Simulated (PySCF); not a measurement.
# AtPb: energy against distance

Set-up: basis At def2-SVP with ECP60, Pb def2-SVP with ECP60; scalar-relativistic core potentials; PySCF 2.14. Energies in eV from At + Pb in their ground configurations at the same level. State: ²Π (doublet), unpaired electrons π ↑.

```csv
R (Å),BLYP,UHF-MP2
2.502,-1.562,-1.282
2.618,-2.215,-1.913
2.735,-2.585,-2.257
2.822,-2.733,-2.382
2.909,-2.800,-2.425
2.996,-2.807,-2.407
3.113,-2.751,-2.314
3.258,-2.612,-2.127
3.433,-2.391,-1.839
3.665,-2.067,-1.347
```

**Question.** Put a parabola through the three lowest points of the BLYP curve and estimate Re, k and ωe (reduced mass 104.5 u; 1 eV/Å² = 0.16022 mdyn/Å; ωe = 1302.8·√(k/μ) cm⁻¹).

**Answer.** Through R = 2.909, 2.996, 3.113 Å the second-order coefficient is 2.74 eV/Å², so Re ≈ 2.967 Å, k ≈ 0.878 mdyn/Å and ωe ≈ 119 cm⁻¹. A polynomial fit of higher order to the unrounded BLYP energies gives Re = 2.964 Å, k = 1.03 mdyn/Å, ωe = 129 cm⁻¹; anharmonicity and rounding make the difference.

The higher-order fit for each curve: BLYP: Re = 2.964 Å, ωe = 129 cm⁻¹, De = 2.81 eV; UHF-MP2: Re = 2.923 Å, ωe = 141 cm⁻¹, De = 2.43 eV.

Correlated steps freeze 8 core orbitals. Correlated levels converge slowly with the basis: in double zeta they bind strong bonds too weakly, by up to about 1 eV, and carry superposition errors of some tenths. These are scalar-relativistic numbers at best; spin–orbit coupling would shift them, the dissociation energy most. Counting both spins, an empty level lies below a filled one in some of these solutions, because spin and occupation are held. The state is the lowest determinant that a PBE0 search found; another state may lie lower at other levels.
